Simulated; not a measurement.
# Ligand exchange: CHBr3 + GaH2(CH3) → C2H4Br2 + GaH2Br

Species: CHBr3 (bromoform) `BrC(Br)Br`, singlet; GaH2(CH3), singlet; C2H4Br2 `CC(Br)Br`, singlet; GaH2Br `[GaH2][Br]`, singlet. The partners trade Br for CH3: C–Br and Ga–CH3 bonds give way to C–CH3 and Ga–Br.

Shapes, held fixed at every level: PBE0-D4/def2-TZVP. Programs: an electronic-structure code. Electronic energies: no zero-point or thermal term.

Question: Estimate ΔE of this reaction.

Answer: The highest level, CCSD(T)/def2-TZVPP, gives ΔE = -204.5 kJ/mol; the levels span -225.5 to -193.4. The column of differences is taken from that level and isn't an error. No measured value is set beside it here. Relativity is left out for Br, Ga. Outer-core shells of Br, Ga are correlated, in sets that cover them unevenly. Core time is wall time times threads, on shared x86 and Arm servers, and rough.

```tsv
level	kind	ΔE (kJ/mol)	less CCSD(T)/def2-TZVPP	core time (sum over the molecules)
SPW92/def2-TZVPP	LDA	-197.0	+7.5	12 s
PBE-D4/def2-TZVPP	GGA	-193.4	+11.1	24 s
r2SCAN-D4/def2-TZVPP	meta-GGA	-207.5	-3.0	52 s
B3LYP-D4/def2-TZVPP	global hybrid	-202.9	+1.6	48 s
B2PLYP/def2-TZVPP	double hybrid	-205.6	-1.1	56 s
MP2/def2-TZVPP	perturbation theory	-202.0	+2.5	–
CCSD(T)/def2-SVP	coupled cluster or CI	-225.5	-21.0	84 s
CCSD(T)/def2-TZVPP	coupled cluster or CI	-204.5	0.0	20 min
```

Cost: 31 timed runs behind this (inputs of 4 to 8 atoms) took 0.55 s to 2.4 min of wall time each (median 3.2 s), on 2 to 4 threads of Arm Neoverse V1 or Arm Neoverse V2 (where recorded). Some hosts were shared with other jobs. The program was a development build.
